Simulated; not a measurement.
Results of a calculation; reference values are marked as such.
Problem. Coulomb parameter of the 6d shell of neutral meitnerium in the model configuration [Rn] 5f14 6d8 7s1, as a second difference U = [E(n + 0.25) + E(n - 0.25) - 2 E(n)] / (0.25)^2 with all orbitals relaxed. "Bare": the charge of the atom changes with n. "Screened": the 7s shell takes up the change at fixed total charge, which measures U(6d,6d) + U(7s,7s) - 2 U(6d,7s). Level of theory: Dirac Kohn-Sham, PBE, spin-unpolarised, spherical densities, finite nucleus; open shells are shared between the two j in proportion to 2j + 1; Fermi nuclear charge, rms radius 6.02 fm (estimated from 0.836 A^(1/3) + 0.57 fm) (a radial shooting solver on a logarithmic mesh with Libxc functionals). Estimate both.

Solution. U(bare) = 8.138 eV, U(screened by 7s) = 0.333 eV. The step up makes a negative ion, whose loosely bound charge lowers the bare value.

Cost: 5 timed runs behind this needed 0.28 to 0.3 s of wall time each (median 0.29 s), on one thread (processor not recorded).
